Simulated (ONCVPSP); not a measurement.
Plane-wave convergence, ONCV potential for ruthenium (Ru)

```json
{
 "Element": "ruthenium",
 "Generator": "ONCVPSP 4.0.1",
 "Type": "optimised norm-conserving Vanderbilt (ONCV)",
 "Functional": "PBE",
 "Relativity": "scalar-relativistic",
 "Frozen core": "[Kr]",
 "Valence charge": "8",
 "Reference configuration": "4d7 5s0.75 5p0.25",
 "Partial waves": "5s: rc 2.10 bohr, ncon 3, nbas 6, qcut 4 1/bohr, 2 projectors, debl 3.4 Ha; 5p: rc 4.00 bohr, ncon 4, nbas 9, qcut 2.4 1/bohr, 1 projector; 4d: rc 1.70 bohr, ncon 4, nbas 8, qcut 11.1 1/bohr, 1 projector",
 "Local potential": "polynomial inside 1.70 bohr (lpopt 3, dvloc0 0 Ha)",
 "Core correction": "none"
}
```

Question: For each optimised wave give the share of its norm inside rc, the residual kinetic energy above qcut (Ha) and the cutoffs (Ha) for errors of 10, 1, 0.1 and 0.01 mHa per electron.

Answer:

| wave | norm inside rc | residual KE | 10 mHa | 1 mHa | 0.1 mHa | 0.01 mHa |
| --- | --- | --- | --- | --- | --- | --- |
| 5s | 0.139 | 1.0e-04 | 1.9 | 3.1 | 8.3 | 42.6 |
| s projector 2 | 0.132 | 2.3e-03 | 6.8 | 10.1 | 32.1 | 39.2 |
| 5p | 0.334 | 1.0e-05 | 0.4 | 0.8 | 1.9 | 3.0 |
| 4d | 0.597 | 5.6e-09 | 20.2 | 27.8 | 34.9 | 41.4 |

The occupied waves need 28 Ha and 35 Ha for 1 and 0.1 mHa. Note: ghosts flagged at negative energy: s at -24.5 eV; GHOST(+) flagged for p at 10.4 eV. A true bound ghost makes a file unfit for plane-wave use. 1 of 4 tests not solved or not reliable.

Time and hardware: the ONCVPSP run behind this took 4 s of wall time on one thread (processor not recorded).
